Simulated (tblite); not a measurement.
A geometry optimisation, step by step.

Species: C6H11F3.
Bonds: C1–C2, C2–C3, C2–C4, C4–C5, C5–C6, C6–F7, C6–F8, C6–F9. Hydrogens: H10, H11, H12 on C1; H13 on C2; H14, H15, H16 on C3; H17, H18 on C4; H19, H20 on C5.

Computed with GFN2-xTB (tblite), gas phase: L-BFGS steps from a force-field or distance-geometry start until the largest atomic force falls under 0.01 eV/Å. 5 of its 22 geometries are shown.

Step 0: E = -889.2884 eV, largest atomic force 0.816 eV/Å
```
atom  x, y, z in Å  |  force x, y, z in eV/Å
C1     -1.579    1.021   -0.773   -0.672   0.378  -0.051
C2     -1.024   -0.359   -0.484    0.194  -0.143   0.702
C3     -2.032   -1.185    0.323   -0.543   0.092  -0.119
C4      0.311   -0.294    0.290   -0.217  -0.517   0.558
C5      1.440    0.369   -0.478   -0.341   0.355  -0.651
C6      2.754    0.301    0.254    0.081   0.011  -0.036
F7      2.682    0.921    1.452    0.270  -0.320  -0.305
F8      3.742    0.913   -0.449   -0.275  -0.346   0.432
F9      3.145   -0.979    0.469    0.026   0.667   0.042
H10    -2.569    0.945   -1.255    0.437  -0.029   0.190
H11    -1.717    1.605    0.145    0.112  -0.207  -0.166
H12    -0.938    1.583   -1.445    0.063   0.013  -0.023
H13    -0.853   -0.876   -1.419    0.116  -0.153  -0.389
H14    -2.254   -0.716    1.284    0.108   0.009  -0.140
H15    -2.986   -1.260   -0.231    0.479   0.003   0.237
H16    -1.673   -2.193    0.519    0.052   0.074  -0.086
H17     0.621   -1.321    0.555   -0.123   0.244  -0.207
H18     0.163    0.220    1.250   -0.058   0.058  -0.236
H19     1.201    1.427   -0.663    0.185  -0.176   0.125
H20     1.560   -0.112   -1.456    0.108  -0.011   0.121
```

Step 5: E = -889.3459 eV, largest atomic force 0.052 eV/Å
```
atom  x, y, z in Å  |  force x, y, z in eV/Å
C1     -1.585    1.025   -0.771   -0.008   0.012   0.008
C2     -1.024   -0.365   -0.471    0.009   0.002   0.012
C3     -2.041   -1.182    0.324   -0.014   0.004   0.001
C4      0.302   -0.304    0.301    0.002   0.004  -0.001
C5      1.422    0.373   -0.493    0.020   0.015  -0.007
C6      2.741    0.304    0.247    0.030  -0.010   0.026
F7      2.695    0.907    1.445   -0.026   0.008   0.021
F8      3.736    0.900   -0.433   -0.031   0.010  -0.026
F9      3.148   -0.954    0.473   -0.024  -0.031   0.000
H10    -2.558    0.940   -1.251    0.021  -0.030   0.017
H11    -1.711    1.599    0.144    0.026  -0.028   0.019
H12    -0.937    1.582   -1.443    0.015  -0.015   0.015
H13    -0.846   -0.876   -1.423    0.026  -0.006  -0.008
H14    -2.249   -0.711    1.282    0.017   0.026  -0.001
H15    -2.975   -1.261   -0.227    0.000  -0.002   0.003
H16    -1.671   -2.187    0.512    0.019   0.006  -0.008
H17     0.617   -1.322    0.545   -0.029   0.013  -0.027
H18     0.157    0.230    1.243   -0.030   0.022  -0.036
H19     1.208    1.429   -0.659   -0.009   0.004  -0.007
H20     1.565   -0.117   -1.458   -0.014  -0.003  -0.001
```

Step 10: E = -889.3473 eV, largest atomic force 0.028 eV/Å
```
atom  x, y, z in Å  |  force x, y, z in eV/Å
C1     -1.583    1.024   -0.769    0.012  -0.014  -0.002
C2     -1.022   -0.365   -0.472    0.003  -0.001  -0.028
C3     -2.040   -1.181    0.324    0.022   0.003  -0.011
C4      0.301   -0.301    0.299   -0.016   0.001  -0.006
C5      1.422    0.374   -0.493   -0.019  -0.004  -0.001
C6      2.739    0.303    0.249   -0.018   0.001  -0.004
F7      2.692    0.905    1.447   -0.005  -0.002  -0.001
F8      3.731    0.901   -0.435    0.012  -0.002   0.007
F9      3.144   -0.957    0.474   -0.006  -0.002  -0.002
H10    -2.555    0.934   -1.247   -0.008   0.015   0.006
H11    -1.706    1.592    0.150    0.004  -0.009   0.005
H12    -0.933    1.579   -1.439    0.000   0.008   0.004
H13    -0.840   -0.876   -1.424   -0.005  -0.004  -0.007
H14    -2.245   -0.705    1.281    0.008   0.003  -0.003
H15    -2.974   -1.261   -0.226   -0.002   0.002   0.004
H16    -1.667   -2.184    0.511    0.003  -0.007   0.015
H17     0.612   -1.320    0.540    0.011  -0.001   0.022
H18     0.150    0.236    1.237   -0.001   0.006   0.010
H19     1.207    1.430   -0.660    0.004   0.005  -0.005
H20     1.564   -0.117   -1.458    0.003   0.002  -0.004
```

Step 16: E = -889.3479 eV, largest atomic force 0.016 eV/Å
```
atom  x, y, z in Å  |  force x, y, z in eV/Å
C1     -1.581    1.022   -0.769   -0.003   0.001   0.003
C2     -1.021   -0.368   -0.478    0.002  -0.001   0.009
C3     -2.036   -1.181    0.323   -0.004  -0.001   0.004
C4      0.299   -0.300    0.297    0.012   0.004  -0.007
C5      1.420    0.375   -0.495    0.010  -0.001   0.001
C6      2.735    0.302    0.249    0.000   0.000  -0.004
F7      2.686    0.904    1.448   -0.003  -0.007  -0.005
F8      3.729    0.899   -0.432    0.003  -0.004   0.010
F9      3.137   -0.959    0.473   -0.004   0.004   0.003
H10    -2.556    0.938   -1.243   -0.001   0.006  -0.006
H11    -1.700    1.584    0.155    0.003   0.002   0.004
H12    -0.932    1.581   -1.436   -0.006   0.000  -0.003
H13    -0.838   -0.879   -1.430   -0.002   0.003   0.008
H14    -2.237   -0.700    1.277    0.003   0.001   0.001
H15    -2.973   -1.262   -0.223    0.001  -0.013   0.000
H16    -1.664   -2.184    0.516   -0.004   0.002  -0.005
H17     0.613   -1.317    0.547    0.004   0.009  -0.001
H18     0.144    0.241    1.234   -0.003   0.001  -0.016
H19     1.207    1.432   -0.663   -0.004  -0.011   0.000
H20     1.562   -0.116   -1.460   -0.004   0.004   0.005
```

Step 21: E = -889.3480 eV, largest atomic force 0.008 eV/Å
```
atom  x, y, z in Å  |  force x, y, z in eV/Å
C1     -1.581    1.022   -0.768   -0.002   0.004  -0.001
C2     -1.021   -0.368   -0.478   -0.003  -0.001   0.001
C3     -2.036   -1.181    0.323   -0.002  -0.004   0.002
C4      0.300   -0.300    0.296   -0.001   0.002   0.003
C5      1.420    0.375   -0.496    0.002   0.002  -0.005
C6      2.735    0.302    0.249    0.003  -0.002   0.004
F7      2.684    0.902    1.448   -0.003   0.001   0.004
F8      3.731    0.898   -0.430    0.000  -0.002   0.003
F9      3.135   -0.959    0.474    0.000  -0.004   0.000
H10    -2.556    0.940   -1.243   -0.001  -0.002   0.005
H11    -1.698    1.583    0.157   -0.002   0.003  -0.002
H12    -0.933    1.582   -1.436    0.003   0.000   0.000
H13    -0.839   -0.879   -1.430   -0.002  -0.002  -0.006
H14    -2.236   -0.699    1.277   -0.004  -0.005   0.000
H15    -2.973   -1.264   -0.223    0.001   0.001   0.002
H16    -1.663   -2.184    0.516    0.006   0.000   0.002
H17     0.614   -1.315    0.548   -0.002   0.000  -0.003
H18     0.143    0.243    1.231    0.003   0.007   0.002
H19     1.206    1.431   -0.664    0.001   0.005  -0.003
H20     1.562   -0.116   -1.460    0.003  -0.002  -0.007
```

Q: Summarise the path.

A: The energy falls by 5.75 kJ/mol from step 0 to step 21; nine tenths of that is first reached at step 3. It falls at every step. The largest force goes from 0.816 to 0.008 eV/Å. Among the bonds C3–H15 changes most, from 1.106 to 1.087 Å; the atoms move by 0.019 Å rms after alignment.

The cost below is that of the whole relaxation. Hardware: an Intel Xeon Platinum 8488C with one thread, shared host with 192 logical CPUs at a one-minute load of 72. Cost: 0.12 s wall.
